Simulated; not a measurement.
Initial-state core-level shifts of neutral darmstadtium when its valence configuration changes from [Rn] 5f14 6d9 7s1. Calculated with a radial shooting solver on a logarithmic mesh with Libxc functionals: scalar-relativistic Kohn-Sham, PBEsol, spin-polarised, spherical densities, point nucleus; open shells are filled with parallel spins first (spin-orbit coupling, left out, can overturn this in heavy ions). Shifts are changes of the shell-averaged eigenvalues in eV (positive: less bound).

| valence | 3d | 4s | 4d | 6p |
|---|---|---|---|---|
| 5f14 6d8.5 7s1.5 | -0.773 | -0.763 | -0.763 | -0.679 |
| 5f14 6d8 7s2 | -1.573 | -1.552 | -1.553 | -1.377 |
| 5f14 6d8 7s1 7p1 | -3.816 | -3.807 | -3.807 | -3.635 |
| 5f13 6d9 7s2 | -10.673 | -10.399 | -10.295 | -3.946 |
| 5f13 6d9 7s1 7p1 | -13.025 | -12.764 | -12.660 | -6.323 |
| 5f14 6d9 7p1 | -2.364 | -2.377 | -2.377 | -2.401 |
| 5f13 6d10 7s1 | -8.950 | -8.700 | -8.596 | -2.449 |
| 5f14 6d9 7s0.5 7p0.5 | -1.235 | -1.241 | -1.241 | -1.256 |
| 5f13.5 6d9.5 7s1 | -4.448 | -4.327 | -4.277 | -1.232 |

Timing: 10 timed runs behind this took 0.41 to 0.44 s of wall time each (median 0.42 s), on one thread (processor not recorded).
